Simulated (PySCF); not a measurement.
# Vertical ionisation of several complexes

Computed with PySCF 2.14.0, r2SCAN, def2-SVP on the ligands and scalar-relativistic core potentials on the metal (def2; Stuttgart 1997 for actinides; CRENBL for Ra), no spin-orbit coupling, vacuum. One electron is taken off at the relaxed geometry; the lower of the one or two spin states computed is given. Charges are Mulliken's.

The compounds:

| compound | state | point group | M–first ligand (Å) |
| --- | --- | --- | --- |
| [Re(BH4)4]+ | triplet | C2v | 1.856 |
| [Pb(CCH)]+ | singlet | C∞v | 2.169 |
| [BiI2]+ | singlet | C2v | 2.733 |
| [OsO3(CH3)]+ | singlet | C3v | 1.686 |
| [Pb(OH)3]+ | singlet | C3h | 2.051 |

Problem. Order them by vertical ionisation energy, lowest first.
A. [BiI2]+
B. [Pb(CCH)]+
C. [OsO3(CH3)]+
D. [Re(BH4)4]+
E. [Pb(OH)3]+

Solution. D (13.57 eV), A (14.34 eV), B (15.47 eV), E (16.81 eV), C (18.77 eV).

Problem. What are the other results?

Solution. 
```
    compound  ionisation energy (eV)  −ε(HOMO) (eV)  state after  change of charge on M (e)  spin on M after (e)
 [Re(BH4)4]+                   13.57          11.15      doublet                       0.01                 0.60
  [Pb(CCH)]+                   15.47          12.37      doublet                       0.40                -0.02
     [BiI2]+                   14.34          11.75      doublet                       0.21                -0.15
[OsO3(CH3)]+                   18.77          15.55      doublet                       0.10                -0.25
  [Pb(OH)3]+                   16.81          13.62      doublet                       0.23                -0.09
```

One start shape was tried for each compound. Distances are means of the shortest metal–ligand contacts. Open shells may have lower solutions than those found. Not shown here to be minima: [Re(BH4)4]+, [Pb(CCH)]+, [BiI2]+, [OsO3(CH3)]+, [Pb(OH)3]+.

Cost: 15 timed runs behind this (inputs of 3 to 21 atoms) took 1.5 s to 7.6 min of wall time each (median 14 s), on 2 to 4 threads of various Arm Neoverse and Intel Xeon processors. The hosts were shared, so the times are rough.
